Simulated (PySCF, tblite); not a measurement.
Isomers of C6H8F2O. Calculated harmonic vibrations of the isolated species, GFN2-xTB (tblite), most abundant isotopes, no scaling. This tight-binding method is rough: wavenumbers can miss measured ones by several per cent, in bad cases by 10 to 20. One conformer each.

Electronic energies: PBE0/pcSseg-1 single points on the GFN2-xTB geometries (PySCF, gas phase).

| SMILES | electronic energy, lowest = 0 (kJ/mol) |
| --- | --- |
| C=C(F)[C@@H](F)[C@@H](C)C=O | 81.5 |
| CC1(C)C[C@@]1(F)C(=O)F | 0.0 |
| C/C(=C/C(F)F)CC=O | 50.0 |
| C=C(F)[C@@H](F)[C@H](C)C=O | 79.3 |

Task: How do GFN2-xTB zero-point energies change the relative energies?

Result: 
| SMILES | ZPE (kJ/mol) | of it from modes above 1550 cm⁻¹ | electronic (kJ/mol) | with ZPE, lowest = 0 (kJ/mol) | lowest mode (cm⁻¹) | rings |
| --- | --- | --- | --- | --- | --- | --- |
| CC1(C)C[C@@]1(F)C(=O)F | 337.7 | 157.2 | 0.0 | 0.0 | 70 | 1 |
| C/C(=C/C(F)F)CC=O | 333.1 | 163.1 | 50.0 | 45.4 | 34 | 0 |
| C=C(F)[C@@H](F)[C@H](C)C=O | 332.9 | 165.3 | 79.3 | 74.5 | 22 | 0 |
| C=C(F)[C@@H](F)[C@@H](C)C=O | 332.9 | 165.3 | 81.5 | 76.8 | 36 | 0 |

The zero-point energies span 4.8 kJ/mol, from `C=C(F)[C@@H](F)[C@H](C)C=O` to `CC1(C)C[C@@]1(F)C(=O)F`. The order is unchanged.

Task: And how do the electronic energies of GFN2-xTB itself compare?

Result: `CC1(C)C[C@@]1(F)C(=O)F` 0.0; `C/C(=C/C(F)F)CC=O` 63.7; `C=C(F)[C@@H](F)[C@H](C)C=O` 89.7; `C=C(F)[C@@H](F)[C@@H](C)C=O` 89.6 kJ/mol, lowest = 0. Against the energies above, taken from the same isomer `CC1(C)C[C@@]1(F)C(=O)F`, the largest difference is 13.7 kJ/mol.

Task: What do entropy and thermal enthalpy add at 298.15 K and 1 bar (rigid rotor, harmonic oscillator, one conformer each)?

Result: 
```tsv
SMILES	point group	symmetry number	S (J/(mol K))	H − H(0) (kJ/mol)	ZPE + H − H(0) − TS (kJ/mol)
CC1(C)C[C@@]1(F)C(=O)F	C1	1	396.2	27.64	247.2
C/C(=C/C(F)F)CC=O	C1	1	415.3	28.72	237.9
C=C(F)[C@@H](F)[C@@H](C)C=O	C1	1	423.3	29.26	236.0
```

Not tabulated: `C=C(F)[C@@H](F)[C@H](C)C=O` (lowest mode only 22 cm⁻¹).

Wall times with 17 atoms in the input: PBE0/pcSseg-1 NMR shielding in PySCF (4 runs), 39 to 73 s each. They ran on one thread of Arm Neoverse N1 or Arm Neoverse V1. The hosts were shared with other jobs, which can slow a run.
